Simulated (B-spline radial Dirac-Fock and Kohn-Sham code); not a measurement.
These are calculated numbers from a B-spline atomic structure program; the model is ΔSCF Dirac-Fock with Breit, self-energy and vacuum polarisation, finite nucleus, configuration average. Free neutral atoms.

Q: Order these X-ray lines by photon energy, lowest first.
A. Ir Lβ6
B. Tm Lβ1
C. Er Lγ3
D. Cm Lα2
E. Bk Lℓ
F. Pr Lγ2

A: F (6592.4 eV), B (8104.0 eV), C (9430.1 eV), A (10518.3 eV), E (12880.6 eV), D (14742.7 eV).
